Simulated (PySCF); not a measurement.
Magnetisability: `InChI=1S/C7H14GeO/c1-6-3-7(9-2)5-8-4-6/h3,7H,4-5,8H2,1-2H3/t7-/m0/s1`

Molfile (atoms numbered from 1):
```
C7H14GeO
     RDKit          3D

 23 23  0  0  0  0  0  0  0  0999 V2000
    2.3443   -0.0427    1.1525 C   0  0  0  0  0  0  0  0  0  0  0  0
    1.4972    0.8133    0.4358 O   0  0  0  0  0  0  0  0  0  0  0  0
    1.1021    0.3200   -0.8392 C   0  0  1  0  0  0  0  0  0  0  0  0
    0.2276   -0.8983   -0.7338 C   0  0  0  0  0  0  0  0  0  0  0  0
   -0.8805   -0.9450   -0.0019 C   0  0  0  0  0  0  0  0  0  0  0  0
   -1.7407   -2.1726    0.0389 C   0  0  0  0  0  0  0  0  0  0  0  0
   -1.3500    0.1950    0.8514 C   0  0  0  0  0  0  0  0  0  0  0  0
   -0.9012    1.9517    0.0351 Ge  0  0  0  0  0  4  0  0  0  0  0  0
    0.3146    1.4763   -1.4442 C   0  0  0  0  0  0  0  0  0  0  0  0
    1.8696   -1.0125    1.3428 H   0  0  0  0  0  0  0  0  0  0  0  0
    2.5578    0.4490    2.0997 H   0  0  0  0  0  0  0  0  0  0  0  0
    3.2826   -0.2098    0.6084 H   0  0  0  0  0  0  0  0  0  0  0  0
    2.0037    0.0814   -1.4268 H   0  0  0  0  0  0  0  0  0  0  0  0
    0.5332   -1.7585   -1.3135 H   0  0  0  0  0  0  0  0  0  0  0  0
   -2.7181   -1.9563   -0.3927 H   0  0  0  0  0  0  0  0  0  0  0  0
   -1.8960   -2.4902    1.0698 H   0  0  0  0  0  0  0  0  0  0  0  0
   -1.2893   -2.9904   -0.5178 H   0  0  0  0  0  0  0  0  0  0  0  0
   -2.4209    0.0971    1.0316 H   0  0  0  0  0  0  0  0  0  0  0  0
   -0.8589    0.1349    1.8251 H   0  0  0  0  0  0  0  0  0  0  0  0
   -2.1494    2.6270   -0.4987 H   0  0  0  0  0  0  0  0  0  0  0  0
   -0.3059    2.9181    1.0134 H   0  0  0  0  0  0  0  0  0  0  0  0
    0.9869    2.2869   -1.7140 H   0  0  0  0  0  0  0  0  0  0  0  0
   -0.2136    1.1528   -2.3390 H   0  0  0  0  0  0  0  0  0  0  0  0
  1  2  1  0
  2  3  1  0
  3  4  1  0
  4  5  2  0
  5  6  1  0
  5  7  1  0
  7  8  1  0
  8  9  1  0
  9  3  1  0
  1 10  1  0
  1 11  1  0
  1 12  1  0
  3 13  1  6
  4 14  1  0
  6 15  1  0
  6 16  1  0
  6 17  1  0
  7 18  1  0
  7 19  1  0
  8 20  1  0
  8 21  1  0
  9 22  1  0
  9 23  1  0
M  END
```

Method: GIAO HF/pcSseg-1 magnetisability, rotational g tensor and spin-rotation constants, non-relativistic, gas phase in PySCF 2.14.0. Geometry: GFN2-xTB.

The calculation is non-relativistic, which matters for the atoms heavier than Zn.

(1) How diamagnetic is it, and how anisotropic?

(2) Split it along the inertial axes a, b, c into diamagnetic and paramagnetic parts about the centre of mass, with the quadrupole moment.

(3) And the rotational g tensor?

Answers

(1) Isotropic -1808 × 10⁻³⁰ J/T², or -108.9 × 10⁻⁶ cm³/mol; principal values -1959, -1759, -1705 × 10⁻³⁰ J/T², anisotropy 232 × 10⁻³⁰ J/T² (root of half the summed squared differences of the principal values). The susceptibility is in cgs units.

(2) 
| axis | χ (10⁻⁶ cm³/mol) | diamagnetic (10⁻⁶ cm³/mol) | paramagnetic (10⁻⁶ cm³/mol) | summed x² of all electrons (Å²) | quadrupole Θ (D Å) |
| --- | --- | --- | --- | --- | --- |
| a | -108.9 | -1079.7 | 970.8 | 208.0 | -2.12 |
| b | -108.4 | -1193.6 | 1085.2 | 181.2 | +1.39 |
| c | -109.3 | -1651.3 | 1542.0 | 73.3 | +0.73 |

Anisotropies 2χaa − χbb − χcc = -0.1 and 2χbb − χaa − χcc = +1.4 × 10⁻⁶ cm³/mol. Θ is traceless in Buckingham's convention.

(3) 
```
axis  rotational constant (GHz)        g  nuclear part  electronic part
   a                     1.3435  -0.0070        0.6058          -0.6128
   b                     1.1293  -0.0073        0.5685          -0.5758
   c                     0.7926  -0.0046        0.5696          -0.5742
```
Asymmetric top; isotopes 12C, 74Ge, 1H, 16O; no vibrational averaging.

Timing: the PySCF run behind this (23 atoms in its input) took 2.8 min (wall time) on one thread of Intel Xeon at 2.5 GHz, with a peak memory of 1.3 GiB. The host was shared, so the time is rough.
